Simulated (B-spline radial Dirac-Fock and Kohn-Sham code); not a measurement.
# Magnetic form factor of the 5d shell of Np¹⁹⁺

System: the Np¹⁹⁺ ion, configuration [Xe] 4f14 5d6.

Input of the calculation (task.json; shells as n, l, electrons):

```json
{"items": [{
  "Z": 93,
  "q": 19,
  "cfg": [[1, 0, 2], [2, 0, 2], [2, 1, 6], [3, 0, 2], [3, 1, 6], [3, 2, 10], [4, 0, 2], [4, 1, 6], [4, 2, 10], [4, 3, 14], [5, 0, 2], [5, 1, 6], [5, 2, 6]],
  "A": 237,
  "rrms": 5.7436,
  "do": ["scatter"],
  "s": [0.0, 0.08, 0.09, 0.11, 0.14, 0.17, 0.21, 0.26, 0.31, 0.38, 0.47, 0.57, 0.7, 0.86, 1.05, 1.28, 1.57, 1.92, 2.34, 2.86, 3.5, 4.28, 5.24],
  "pz": [0, 0.1, 0.2, 0.3, 0.4, 0.5, 0.6, 0.8, 1.0, 1.2, 1.4, 1.6, 1.8, 2.0, 2.5, 3.0, 4.0, 5.0, 7.0, 10.0, 15.0, 20.0, 30.0, 40.0, 60.0, 100.0],
  "hv_scatter": [1000, 2000, 8047.8, 17479.3, 20000, 30000, 200000, 500000]
}]}
```

Launch: `python xray_run.py task.json out`

These are calculated numbers from a B-spline atomic structure program; the model is Dirac-Fock densities. ⟨j_K⟩ is the integral of the 5d radial density with the spherical Bessel function j_K(4πsr), s = sin θ/λ.

| s (Å⁻¹) | ⟨j0⟩ | ⟨j2⟩ | ⟨j4⟩ |
| --- | --- | --- | --- |
| 0 | 1.0000 | 0.0000 | 0.0000 |
| 0.08 | 0.9679 | 0.0128 | 0.0001 |
| 0.09 | 0.9595 | 0.0161 | 0.0001 |
| 0.11 | 0.9400 | 0.0237 | 0.0002 |
| 0.14 | 0.9044 | 0.0376 | 0.0005 |
| 0.17 | 0.8617 | 0.0538 | 0.0011 |
| 0.21 | 0.7957 | 0.0784 | 0.0024 |
| 0.26 | 0.7018 | 0.1118 | 0.0054 |
| 0.31 | 0.6002 | 0.1457 | 0.0101 |
| 0.38 | 0.4550 | 0.1888 | 0.0202 |
| 0.47 | 0.2817 | 0.2284 | 0.0391 |
| 0.57 | 0.1282 | 0.2438 | 0.0658 |
| 0.7 | 0.0070 | 0.2197 | 0.1013 |
| 0.86 | -0.0362 | 0.1474 | 0.1300 |
| 1.05 | -0.0071 | 0.0572 | 0.1286 |
| 1.28 | 0.0392 | -0.0027 | 0.0876 |
| 1.57 | 0.0482 | -0.0062 | 0.0286 |

Radial moments of the shell: ⟨r²⟩ = 0.6905, ⟨r⁴⟩ = 0.6717, ⟨r⁶⟩ = 0.8519 in powers of bohr.
